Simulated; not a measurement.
Reactions of C2H7ClGe, SMILES `C[CH](Cl)[GeH3]`.

Isolated molecules relaxed with PBE0-D4/def2-TZVP; ΔE leaves out vibrations. CCSD(T)/CBS is the MP2 limit (def2-TZVPP, def2-QZVPP) plus CCSD(T) − MP2 in def2-TZVPP, frozen cores. This one scheme is used for every species. Functionals use def2-TZVPP. B3LYP here is the variant with VWN-RPA as its local correlation; programs differ in this. Elements past krypton have def2 core potentials. For Br, Ge, Hf outer-core shells are correlated without core-valence functions, which leaves a few kJ/mol of doubt a bond. Scalar relativity is left out up to krypton. Each species was taken in one conformer, which may not be the lowest. Close contacts that the SMILES don't draw, and that count in the energies: Cl···B 2.13 Å in `BC(C)Cl`.

```tsv
reaction	CCSD(T)/CBS(def2) (kJ/mol)
`C[CH](Cl)[GeH3]` + CH₃NH₂ → `C[NH][GeH3]` + `CCCl`	-18
`C[CH](Cl)[GeH3]` + `[OH][Hf]([Cl])([Cl])[Cl]` → `C[O][Hf]([Cl])([Cl])[Cl]` + `Cl[CH2][GeH3]`	50
`C[CH](Cl)[GeH3]` + `C[SiH2][Si](F)(F)F` → `C[CH](Cl)[GeH2][F]` + `C[SiH2][SiH](F)F`	102
`C[CH](Cl)[GeH3]` + HBr → `C[CH]([GeH3])Br` + HCl	-12
`C[CH](Cl)[GeH3]` + HBr → `[GeH3][Br]` + `CCCl`	?
`C[CH](Cl)[GeH3]` + H₂ → GeH₄ + `CCCl`	?
`C[CH](Cl)[GeH3]` + `N[SiH2]CO` → `O[CH2][GeH3]` + `CC(Cl)[SiH2]N`	?
`C[CH](Cl)[GeH3]` + `NCS` → `SC[NH][GeH3]` + `CCCl`	-32
`C[CH](Cl)[GeH3]` + `CC(F)Br` → `F[CH]([GeH3])Br` + `CC(C)Cl`	17
`C[CH](Cl)[GeH3]` + `BNC` → `C[NH][GeH3]` + `BC(C)Cl`	126
```

(1) Fill in the missing values. (Estimate.)

Largest T1 diagnostic: 0.014, for `C[O][Hf]([Cl])([Cl])[Cl]`.

Results:

(1) Computed: `C[CH](Cl)[GeH3]` + HBr → `[GeH3][Br]` + `CCCl`: -97.9 kJ/mol; `C[CH](Cl)[GeH3]` + H₂ → GeH₄ + `CCCl`: -39.4 kJ/mol; `C[CH](Cl)[GeH3]` + `N[SiH2]CO` → `O[CH2][GeH3]` + `CC(Cl)[SiH2]N`: -1.0 kJ/mol.

Wall-clock times of runs on species here (2 to 13 atoms): PBE0-D4/def2-TZVPP single point (26 runs), 0.05 to 13 s each; PBE0-D4/def2-TZVP vibrational analysis (19 runs), 0.15 s to 4.8 min each. They ran on 2 to 4 threads of various AMD EPYC and Arm Neoverse processors (where recorded). Some hosts were shared with other jobs. The program was a development build.
